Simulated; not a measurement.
Results of a calculation; reference values are marked as such.
Fr2+, 85 electrons, occupied as [Hg] 6p5 (the NIST ground configuration).

Level of theory: scalar-relativistic Kohn-Sham, r2SCAN, spin-polarised, spherical densities, finite nucleus; open shells are filled with parallel spins first (spin-orbit coupling, left out, can overturn this in heavy ions); meta-GGA in the generalised Kohn-Sham scheme; Fermi nuclear charge, rms radius 5.6951 fm (a radial shooting solver on a logarithmic mesh with Libxc functionals).

Energy parts (eV):
part                       energy
total                  -659885.75
kinetic                 759123.37
electron-nucleus      -1655633.19
Hartree                 248267.70
exchange-correlation    -11643.62

Orbitals (lengths in bohr, moments of r in powers of bohr; r(max) is where P^2 peaks):
\begin{tabular}{lrrrr}
orbital & occ. & eigenvalue (eV) & r(max) & <r^2> \\ \hline
1s up & 1 & -101444.6 & 0.008953 & 0.0003057 \\
1s down & 1 & -101444.5 & 0.008953 & 0.0003057 \\
2s up & 1 & -18605.65 & 0.05251 & 0.004599 \\
2s down & 1 & -18605.64 & 0.05251 & 0.004599 \\
2p up & 3 & -15733.17 & 0.04426 & 0.004006 \\
2p down & 3 & -15733.15 & 0.04426 & 0.004006 \\
3s up & 1 & -4615.253 & 0.1482 & 0.02944 \\
3s down & 1 & -4615.239 & 0.1482 & 0.02944 \\
3p up & 3 & -3802.478 & 0.1496 & 0.03100 \\
3p down & 3 & -3802.458 & 0.1496 & 0.03100 \\
3d up & 5 & -3033.178 & 0.1222 & 0.02577 \\
3d down & 5 & -3033.157 & 0.1222 & 0.02577 \\
4s up & 1 & -1136.940 & 0.3316 & 0.1382 \\
4s down & 1 & -1136.900 & 0.3316 & 0.1382 \\
4p up & 3 & -869.8555 & 0.3516 & 0.1594 \\
4p down & 3 & -869.8159 & 0.3516 & 0.1594 \\
4d up & 5 & -578.5854 & 0.3560 & 0.1763 \\
4d down & 5 & -578.5400 & 0.3560 & 0.1762 \\
4f up & 7 & -262.9781 & 0.3150 & 0.1864 \\
4f down & 7 & -262.9274 & 0.3150 & 0.1864 \\
5s up & 1 & -241.6562 & 0.7050 & 0.6319 \\
5s down & 1 & -241.5429 & 0.7051 & 0.6322 \\
5p up & 3 & -162.8708 & 0.7824 & 0.8082 \\
5p down & 3 & -162.7966 & 0.7826 & 0.8080 \\
5d up & 5 & -75.0282 & 0.9056 & 1.220 \\
5d down & 5 & -74.8957 & 0.9056 & 1.213 \\
6s up & 1 & -44.9925 & 1.581 & 3.422 \\
6s down & 1 & -44.1144 & 1.575 & 3.407 \\
6p up & 3 & -27.6262 & 1.902 & 5.130 \\
6p down & 2 & -26.6666 & 1.899 & 5.170 \\
\end{tabular}

The highest occupied level is 6p down at -26.667 eV. For comparison, the ionisation energy in NIST's Atomic Spectra Database is 34 eV (semi-empirical). In exact Kohn-Sham theory the highest level is minus the ionisation energy, but local and semilocal functionals leave it too shallow, through self-interaction and a potential that decays too fast; potentials with the right tail come closer.

Run on one thread of a shared host, so times are rough (Intel(R) Xeon(R) Platinum 8488C): 0.23 s of CPU time, 0.25 s wall, 10 iterations on 2299 mesh points.
